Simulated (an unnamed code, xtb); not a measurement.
Ranking isomers of C5H5BO2

6 gas-phase structures of C5H5BO2, from a drawn sample of its isomers (lower ones may exist). Each was relaxed with GFN2-xTB; where two conformers were screened, the lower at r2SCAN-D4/def2-SVP is listed:

A. `Bc1cocc1C=O`, a singlet
B. `Bc1ccc(C=O)o1`, a singlet
C. `Bc1coc(C=O)c1`, a singlet
D. `Bc1cc(C=O)co1`, a singlet
E. `Bc1ccoc1C=O`, a singlet
F. `Bc1occc1C=O`, a singlet

Question: Estimate their order in r2SCAN-D4/def2-SVP energy at these geometries, lowest first.

Answer: Calculated order at r2SCAN-D4/def2-SVP: B (0.0), D (4.1), F (4.9), C (10.8), E (18.9), A (20.0) kJ/mol. Less than 1 kcal/mol parts B and D; D and F; E and A, so the order within those pairs means little.

Energies above the lowest of each column, in kJ/mol; the last columns are at PBE0-D3(BJ)/def2-SVP geometries:

| structure | GFN2-xTB | HF/STO-3G | r2SCAN-D4/def2-SVP | PBE0-D3(BJ)/def2-SVP | CCSD(T)/def2-SVP + ΔMP2/def2-TZVPP |
| --- | --- | --- | --- | --- | --- |
| B | 0.0 | 0.1 | 0.0 | 0.0 | 0.0 |
| D | 4.3 | 0.0 | 4.1 | 1.7 | 1.1 |
| F | 4.4 | 3.1 | 4.9 | 2.9 | 1.8 |
| C | 9.4 | 6.9 | 10.8 | 8.0 | 6.7 |
| E | 18.8 | 15.6 | 18.9 | 16.9 | 13.7 |
| A | 13.4 | 11.5 | 20.0 | 14.2 | 11.1 |

Every level run on B puts it lowest or level with the lowest. CCSD(T)/def2-SVP + ΔMP2/def2-TZVPP orders those it was run on as B (0.0), D (1.1), F (1.8), C (6.7), A (11.1), E (13.7) kJ/mol. Less than 1 kcal/mol parts B and D; D and F; A and E, so the order within those pairs means little. Flexible structures stand in one conformer each, not always the lowest. ΔMP2 is the change of the MP2 energy from the smaller to the larger basis.

Over these structures GFN2-xTB departs from r2SCAN-D4/def2-SVP by 1.8 kJ/mol on average once a common shift is removed. The r2SCAN-D4/def2-SVP energy: about 9.2 s on a shared host (unnamed code).

Hardware for the timed run behind this: 2 threads of Intel Xeon at 2.5 GHz (Skylake/Cascade Lake). The machine was shared, and the unnamed code was a development build.
